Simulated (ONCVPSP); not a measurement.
# hafnium (Hf): excitation energies, all-electron against ONCV

| Item | Value |
| --- | --- |
| Element | Hf |
| Generator | ONCVPSP 4.0.1 |
| Type | optimised norm-conserving Vanderbilt (ONCV) |
| Functional | PW91 |
| Relativity | scalar-relativistic |
| Frozen core | [Kr] 4d10 4f14 |
| Valence charge | 12 |
| Reference configuration | 5s2 5p6 5d2 6s2 |
| Partial waves | 5s+6s: rc 1.75 bohr, ncon 5, nbas 8, qcut 6.9 1/bohr, 2 projectors; 5p: rc 1.75 bohr, ncon 5, nbas 9, qcut 8.1 1/bohr, 2 projectors, debl 0.4 Ha; 5d: rc 3.10 bohr, ncon 4, nbas 9, qcut 4.1 1/bohr, 2 projectors, debl 2.6 Ha |
| Local potential | polynomial inside 1.55 bohr (lpopt 5, dvloc0 6 Ha) |
| Core correction | polynomial model core, fcfact 0.55 |

In the p channel the program set the typed energies aside and used -1.309, 0.250 Ha.

Energies are relative to the spin-unpolarised reference configuration 5s2 5p6 5d2 6s2; without spin polarisation the order of configurations can differ from experiment. Not all tests gave a result: 1 of 4 tests not solved or not reliable.

| valence configuration | charge | ΔE all-electron (eV) | error AE − PS (meV) |
| --- | --- | --- | --- |
| 5s2 5p6 5d2 6s1 | +1 | 8.032 | -3.8 |
| 5s2 5p6 5d2 6s0 | +2 | 22.254 | -28 |
| 5s2 5p6 5d2 6s1 6p1 | 0 | 3.849 | -2.5 |

The ONCVPSP run behind this took 5.2 s on one thread (processor not recorded).
